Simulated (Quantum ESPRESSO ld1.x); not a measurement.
Results of a calculation; reference values are marked as such.
Species: Te+. Configuration: [Kr] 4d10 5s2 5p3.

Code: ld1.x of Quantum ESPRESSO 7.5. Model: Dirac Kohn-Sham, PBE, spin-unpolarised, spherical densities, point nucleus; open shells are shared between the two j in proportion to 2j + 1; speed of light set to 171.295 atomic units (1.25 times the physical value, a model run).

Energy parts (eV):
part                   energy
total                 -183063
kinetic                189492
electron-nucleus      -440410
Hartree                 72584
exchange-correlation    -4729

Orbitals (lengths in bohr, moments of r in powers of bohr; r(max) is where P^2 peaks; r(90%) holds 90 % of the orbital's charge):
orbital,occ.,eigenvalue (eV),r(90%),r(max),<r^2>,small-component weight
1s1/2,2,-31158.6,0.0507,0.01846,0.001083,2.31e-02
2s1/2,2,-4741.68,0.188,0.1035,0.01752,4.90e-03
2p1/2,2,-4445.69,0.169,0.08007,0.01305,4.91e-03
2p3/2,4,-4275.78,0.173,0.08303,0.01387,4.76e-03
3s1/2,2,-949.990,0.480,0.2975,0.1222,1.44e-03
3p1/2,2,-827.561,0.477,0.2840,0.1169,1.40e-03
3p3/2,4,-795.984,0.487,0.2906,0.1222,1.36e-03
3d3/2,4,-575.835,0.465,0.2370,0.1034,1.29e-03
3d5/2,6,-568.984,0.468,0.2389,0.1050,1.27e-03
4s1/2,2,-168.635,1.12,0.7113,0.6800,4.02e-04
4p1/2,2,-126.540,1.19,0.7321,0.7544,3.63e-04
4p3/2,4,-120.552,1.22,0.7474,0.7882,3.51e-04
4d3/2,4,-51.9492,1.48,0.8064,1.090,2.60e-04
4d5/2,6,-51.0049,1.49,0.8120,1.107,2.57e-04
5s1/2,2,-22.9376,3.00,1.804,4.800,6.59e-05
5p1/2,1,-14.0795,3.63,2.081,6.833,4.61e-05
5p3/2,2,-13.5064,3.72,2.132,7.179,4.40e-05

The highest occupied level is 5p3/2 at -13.506 eV. The density falls to 0.001 e/bohr^3 at r = 4.27 bohr.

Time and hardware: the calculation behind this took 1 s of wall time on one thread of Intel Xeon at 2.6 GHz. The host was shared with other jobs, which can slow a run.
